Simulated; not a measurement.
Born–Oppenheimer molecular dynamics of C$_{2}$H$_{9}$BFNO (15 atoms, charge 0, multiplicity 1). It starts at the highest image of a converged band. Of that band: The profile has 2 maxima (images 3, 6) with wells between them (image 5): this band takes more than one step, which may be the mechanism or a detour left from its start path. Neighbouring images differ by up to 2.2 eV, so the band resolves the path poorly. A vibrational analysis at the climbing image gives one clearly imaginary mode, 1337i cm⁻¹: a first-order saddle point.

All numbers below come from RKS PBE0-D4/def2-SVP.

```json
{
 "ensemble": "NVE (velocity Verlet)",
 "time step": "0.5 fs",
 "steps asked": "200",
 "starting velocities drawn for": "100 K",
 "seed": "11510"
}
```

Frames 0.5 fs apart, positions in Å, forces in eV/Å.

Velocities at 90 fs (Å/ps):

```
B 1.05 3.50 6.61
C 2.53 11.70 -7.67
H 12.16 15.21 6.28
H -12.93 9.39 -7.89
H 8.36 15.93 26.24
N 5.45 3.00 2.28
H 17.75 23.22 -10.95
H -14.31 0.64 14.22
F -4.75 3.46 0.99
O -2.23 -16.35 -6.65
C 2.95 -9.23 1.75
H -13.17 10.82 -17.29
H 11.81 4.17 18.68
H 8.84 1.53 -1.04
H -45.93 4.77 26.63
```

```xyz
15
Properties=species:S:1:pos:R:3:forces:R:3 time_fs=90 energy_less_start_eV=-0.752 T=548
B 0.137 0.393 0.302 1.52 -0.03 1.18
C 0.200 0.702 1.914 -0.40 -0.15 -0.84
H -0.786 0.658 2.394 -0.19 0.18 -0.10
H 0.843 0.132 2.594 0.33 -0.56 -0.36
H 0.613 1.720 2.027 -0.27 0.12 -0.14
N 1.380 0.398 -0.458 -0.48 -0.01 0.58
H 2.314 0.248 -0.029 -1.22 0.51 -0.17
H 1.441 0.971 -1.298 -0.07 -0.60 -0.19
F -1.052 0.198 -0.303 0.74 0.47 0.09
O -0.051 -3.226 0.452 -0.71 -0.36 -0.87
C -0.858 -3.057 -0.717 0.08 -0.24 0.82
H -1.305 -4.056 -0.930 0.12 0.52 0.05
H -1.669 -2.314 -0.551 0.10 -0.26 -0.06
H -0.308 -2.723 -1.618 0.18 -0.11 0.14
H 0.507 -2.464 0.572 0.26 0.53 -0.12
15
Properties=species:S:1:pos:R:3:forces:R:3 time_fs=90.5 energy_less_start_eV=-0.751 T=547
B 0.138 0.395 0.306 1.50 0.01 1.00
C 0.201 0.708 1.910 -0.40 0.06 -0.71
H -0.781 0.666 2.397 -0.26 0.17 -0.11
H 0.837 0.136 2.590 0.43 -0.64 -0.30
H 0.617 1.728 2.040 -0.31 -0.03 -0.22
N 1.382 0.400 -0.457 -0.59 -0.14 0.82
H 2.321 0.260 -0.035 -1.24 0.48 -0.14
H 1.434 0.970 -1.291 -0.05 -0.44 -0.45
F -1.054 0.200 -0.302 0.88 0.47 0.16
O -0.052 -3.234 0.449 -0.65 -0.48 -0.80
C -0.857 -3.062 -0.716 0.07 0.06 0.68
H -1.312 -4.050 -0.939 0.10 0.38 0.06
H -1.663 -2.312 -0.541 0.13 -0.31 -0.12
H -0.304 -2.722 -1.618 0.10 -0.15 0.23
H 0.484 -2.461 0.585 0.29 0.57 -0.10
15
Properties=species:S:1:pos:R:3:forces:R:3 time_fs=91 energy_less_start_eV=-0.750 T=547
B 0.139 0.397 0.309 1.45 0.05 0.80
C 0.202 0.714 1.906 -0.40 0.23 -0.55
H -0.775 0.674 2.400 -0.31 0.16 -0.13
H 0.832 0.139 2.585 0.50 -0.69 -0.25
H 0.620 1.736 2.053 -0.34 -0.17 -0.30
N 1.385 0.401 -0.456 -0.77 -0.26 1.00
H 2.326 0.274 -0.041 -1.16 0.43 -0.06
H 1.427 0.969 -1.285 -0.03 -0.29 -0.69
F -1.057 0.202 -0.302 1.02 0.47 0.23
O -0.054 -3.242 0.446 -0.51 -0.48 -0.70
C -0.855 -3.066 -0.715 0.08 0.36 0.55
H -1.318 -4.043 -0.947 0.06 0.21 0.06
H -1.657 -2.311 -0.532 0.14 -0.34 -0.17
H -0.299 -2.722 -1.618 0.03 -0.18 0.31
H 0.463 -2.457 0.598 0.24 0.50 -0.09
15
Properties=species:S:1:pos:R:3:forces:R:3 time_fs=91.5 energy_less_start_eV=-0.751 T=547
B 0.140 0.399 0.313 1.39 0.09 0.59
C 0.203 0.719 1.902 -0.39 0.37 -0.35
H -0.771 0.683 2.402 -0.34 0.14 -0.15
H 0.828 0.140 2.579 0.54 -0.71 -0.23
H 0.622 1.744 2.064 -0.36 -0.29 -0.38
N 1.387 0.403 -0.454 -1.04 -0.34 1.11
H 2.327 0.288 -0.047 -0.98 0.38 0.05
H 1.419 0.967 -1.281 -0.03 -0.17 -0.89
F -1.059 0.203 -0.301 1.17 0.47 0.30
O -0.055 -3.251 0.442 -0.30 -0.38 -0.56
C -0.854 -3.071 -0.714 0.09 0.65 0.41
H -1.324 -4.036 -0.956 0.01 0.03 0.06
H -1.650 -2.311 -0.524 0.14 -0.35 -0.22
H -0.294 -2.722 -1.617 -0.03 -0.20 0.37
H 0.441 -2.451 0.610 0.13 0.32 -0.10
15
Properties=species:S:1:pos:R:3:forces:R:3 time_fs=92 energy_less_start_eV=-0.752 T=548
B 0.142 0.400 0.317 1.31 0.13 0.37
C 0.204 0.725 1.897 -0.37 0.45 -0.12
H -0.767 0.692 2.404 -0.35 0.12 -0.18
H 0.825 0.139 2.573 0.55 -0.70 -0.23
H 0.624 1.751 2.075 -0.36 -0.38 -0.45
N 1.390 0.404 -0.453 -1.37 -0.36 1.11
H 2.327 0.303 -0.053 -0.72 0.32 0.19
H 1.412 0.964 -1.279 -0.03 -0.10 -1.02
F -1.061 0.205 -0.301 1.31 0.47 0.37
O -0.056 -3.259 0.438 -0.05 -0.19 -0.38
C -0.852 -3.075 -0.713 0.10 0.90 0.28
H -1.330 -4.028 -0.964 -0.03 -0.15 0.05
H -1.643 -2.311 -0.516 0.11 -0.34 -0.26
H -0.289 -2.723 -1.615 -0.08 -0.22 0.41
H 0.420 -2.445 0.623 -0.01 0.05 -0.13
15
Properties=species:S:1:pos:R:3:forces:R:3 time_fs=92.5 energy_less_start_eV=-0.751 T=547
B 0.144 0.402 0.321 1.21 0.17 0.14
C 0.205 0.732 1.893 -0.35 0.47 0.14
H -0.764 0.701 2.406 -0.34 0.09 -0.22
H 0.824 0.136 2.566 0.51 -0.65 -0.26
H 0.624 1.757 2.085 -0.35 -0.45 -0.51
N 1.392 0.405 -0.451 -1.74 -0.33 1.00
H 2.324 0.319 -0.059 -0.38 0.26 0.35
H 1.404 0.961 -1.280 -0.04 -0.09 -1.05
F -1.062 0.207 -0.300 1.44 0.47 0.44
O -0.058 -3.267 0.434 0.20 0.04 -0.18
C -0.851 -3.079 -0.711 0.11 1.10 0.16
H -1.336 -4.021 -0.972 -0.08 -0.31 0.05
H -1.636 -2.313 -0.508 0.07 -0.31 -0.29
H -0.284 -2.724 -1.612 -0.11 -0.22 0.42
H 0.399 -2.438 0.635 -0.16 -0.25 -0.18
15
Properties=species:S:1:pos:R:3:forces:R:3 time_fs=93 energy_less_start_eV=-0.748 T=546
B 0.146 0.404 0.325 1.10 0.21 -0.10
C 0.206 0.738 1.889 -0.33 0.43 0.42
H -0.762 0.711 2.407 -0.31 0.06 -0.25
H 0.824 0.132 2.559 0.45 -0.56 -0.30
H 0.624 1.762 2.094 -0.32 -0.48 -0.56
N 1.393 0.407 -0.449 -2.13 -0.24 0.78
H 2.321 0.336 -0.064 -0.02 0.22 0.51
H 1.397 0.958 -1.283 -0.05 -0.15 -0.98
F -1.064 0.209 -0.299 1.57 0.46 0.50
O -0.059 -3.276 0.431 0.43 0.27 0.04
C -0.849 -3.083 -0.710 0.09 1.23 0.04
H -1.342 -4.015 -0.980 -0.11 -0.43 0.04
H -1.628 -2.315 -0.502 0.02 -0.26 -0.31
H -0.280 -2.725 -1.609 -0.13 -0.22 0.40
H 0.377 -2.432 0.647 -0.28 -0.54 -0.23
15
Properties=species:S:1:pos:R:3:forces:R:3 time_fs=93.5 energy_less_start_eV=-0.745 T=543
B 0.149 0.406 0.329 0.98 0.25 -0.33
C 0.207 0.744 1.885 -0.31 0.34 0.71
H -0.761 0.720 2.408 -0.27 0.02 -0.29
H 0.825 0.127 2.551 0.36 -0.45 -0.36
H 0.623 1.766 2.101 -0.27 -0.47 -0.59
N 1.395 0.408 -0.447 -2.49 -0.12 0.49
H 2.317 0.353 -0.067 0.32 0.19 0.66
H 1.389 0.955 -1.288 -0.06 -0.26 -0.83
F -1.065 0.212 -0.298 1.70 0.45 0.56
O -0.060 -3.284 0.427 0.63 0.46 0.26
C -0.848 -3.087 -0.709 0.06 1.29 -0.08
H -1.349 -4.009 -0.988 -0.12 -0.51 0.05
H -1.621 -2.318 -0.496 -0.05 -0.19 -0.33
H -0.276 -2.728 -1.604 -0.13 -0.20 0.35
H 0.355 -2.428 0.658 -0.36 -0.80 -0.28
15
Properties=species:S:1:pos:R:3:forces:R:3 time_fs=94 energy_less_start_eV=-0.741 T=542
B 0.151 0.408 0.333 0.85 0.29 -0.55
C 0.207 0.750 1.881 -0.30 0.19 0.99
H -0.760 0.730 2.407 -0.22 -0.01 -0.32
H 0.827 0.120 2.542 0.26 -0.33 -0.43
H 0.621 1.769 2.106 -0.20 -0.42 -0.61
N 1.396 0.409 -0.444 -2.76 0.02 0.17
H 2.315 0.371 -0.069 0.59 0.17 0.77
H 1.381 0.951 -1.295 -0.06 -0.40 -0.61
F -1.067 0.214 -0.298 1.81 0.44 0.62
O -0.062 -3.292 0.423 0.78 0.60 0.47
C -0.846 -3.091 -0.707 -0.01 1.27 -0.20
H -1.356 -4.005 -0.995 -0.11 -0.55 0.06
H -1.613 -2.321 -0.490 -0.13 -0.11 -0.33
H -0.272 -2.730 -1.598 -0.12 -0.17 0.28
H 0.332 -2.425 0.668 -0.39 -0.99 -0.31
15
Properties=species:S:1:pos:R:3:forces:R:3 time_fs=94.5 energy_less_start_eV=-0.741 T=541
B 0.154 0.410 0.337 0.71 0.33 -0.77
C 0.208 0.756 1.877 -0.30 0.01 1.24
H -0.760 0.739 2.406 -0.17 -0.05 -0.35
H 0.830 0.113 2.531 0.15 -0.19 -0.49
H 0.619 1.770 2.111 -0.12 -0.34 -0.62
N 1.396 0.410 -0.442 -2.91 0.16 -0.13
H 2.314 0.389 -0.069 0.74 0.18 0.82
H 1.373 0.946 -1.304 -0.05 -0.56 -0.35
F -1.068 0.216 -0.297 1.91 0.43 0.67
O -0.063 -3.301 0.419 0.88 0.67 0.66
C -0.845 -3.094 -0.706 -0.11 1.17 -0.33
H -1.363 -4.002 -1.003 -0.07 -0.53 0.09
H -1.606 -2.325 -0.486 -0.21 -0.03 -0.33
H -0.268 -2.733 -1.592 -0.09 -0.14 0.19
H 0.308 -2.425 0.678 -0.38 -1.11 -0.31
15
Properties=species:S:1:pos:R:3:forces:R:3 time_fs=95 energy_less_start_eV=-0.744 T=543
B 0.157 0.412 0.341 0.55 0.37 -0.96
C 0.209 0.763 1.873 -0.30 -0.21 1.45
H -0.760 0.749 2.405 -0.12 -0.09 -0.38
H 0.833 0.105 2.520 0.05 -0.06 -0.53
H 0.617 1.771 2.114 -0.02 -0.23 -0.60
N 1.396 0.411 -0.440 -2.89 0.28 -0.37
H 2.314 0.408 -0.067 0.74 0.19 0.80
H 1.365 0.940 -1.313 -0.03 -0.70 -0.09
F -1.068 0.218 -0.296 2.01 0.41 0.72
O -0.064 -3.309 0.416 0.93 0.66 0.82
C -0.843 -3.097 -0.705 -0.24 1.02 -0.45
H -1.370 -4.001 -1.010 -0.01 -0.47 0.13
H -1.600 -2.328 -0.482 -0.29 0.06 -0.32
H -0.265 -2.737 -1.585 -0.05 -0.09 0.08
H 0.283 -2.427 0.687 -0.32 -1.13 -0.29
15
Properties=species:S:1:pos:R:3:forces:R:3 time_fs=95.5 energy_less_start_eV=-0.751 T=547
B 0.161 0.414 0.344 0.40 0.41 -1.14
C 0.209 0.769 1.870 -0.32 -0.44 1.61
H -0.761 0.758 2.402 -0.08 -0.13 -0.39
H 0.836 0.097 2.508 -0.05 0.07 -0.55
H 0.614 1.772 2.115 0.08 -0.09 -0.58
N 1.396 0.413 -0.437 -2.70 0.37 -0.53
H 2.317 0.426 -0.064 0.58 0.19 0.71
H 1.356 0.932 -1.323 0.00 -0.82 0.14
F -1.069 0.221 -0.295 2.08 0.40 0.76
O -0.065 -3.317 0.412 0.94 0.56 0.94
C -0.841 -3.100 -0.704 -0.40 0.82 -0.57
H -1.377 -4.000 -1.017 0.06 -0.38 0.17
H -1.594 -2.332 -0.480 -0.36 0.15 -0.30
H -0.262 -2.740 -1.578 0.00 -0.05 -0.04
H 0.258 -2.432 0.695 -0.22 -1.06 -0.23
```

Of the whole run (100 fs, mean temperature of the second half 622 K): The conserved energy stayed within 0.089 meV per atom of its start (net change 0.034 meV per atom), so the integration is sound. The kinetic energy rose, since the run started high on the potential surface and went downhill. It ends in pieces (CH4O + CH5BFN), so much of that is their flight and rotation, not heat. A run of 0.1 ps of so small a system gives no equilibrium averages. The orbitals stay closed-shell, which can raise the energy where a bond breaks towards radicals; this wasn't checked here.

The run took 6.5 min on 4 threads of Arm Neoverse V2, on a shared host, peak memory 0.35 GiB.
